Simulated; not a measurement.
Species: Cm LXXXVIII. Configuration: [He] 2s2 2p5. All-electron calculation, scalar-relativistic Kohn-Sham, r2SCAN, spin-polarised, spherical densities, finite nucleus; open shells are filled with parallel spins first (spin-orbit coupling, left out, can overturn this in heavy ions); meta-GGA in the generalised Kohn-Sham scheme; Fermi nuclear charge, rms radius 5.8153 fm. Program: a radial shooting solver on a logarithmic mesh with Libxc functionals.

Radial electron density D(r) = 4 pi r^2 rho(r):

```
   r/bohr * D(r) (the largest magnitude, 136, reaches the edge; | marks zero)
0.0007179 |      *
0.0008839 |        *
 0.001097 |           *
 0.001351 |               *
 0.001676 |                   *
 0.002064 |                        *
 0.002562 |                              *
 0.003154 |                                    *
 0.003914 |                                          *
 0.004819 |                                                *
 0.005934 |                                                    *
 0.007364 |                                                      *
 0.009067 |                                                     *
  0.01125 |                                                 *
  0.01385 |                                            *
   0.0172 |                                        *
  0.02117 |                                        *
  0.02628 |                                            *
  0.03235 |                                                   *
  0.04015 |                                                      *
  0.04943 |                                                 *
  0.06135 |                                    *
  0.07554 |                    *
  0.09375 |       *
   0.1154 | *
   0.1433 *
   0.1764 *
   0.2189 *
```

D(r) has 2 maxima, at r = 0.00760, 0.0398 bohr, and minima at 0.0192 bohr, inside which lie 2.03 electrons.

Time and hardware: the calculation behind this took 0.08 s of wall time on one thread (processor not recorded).
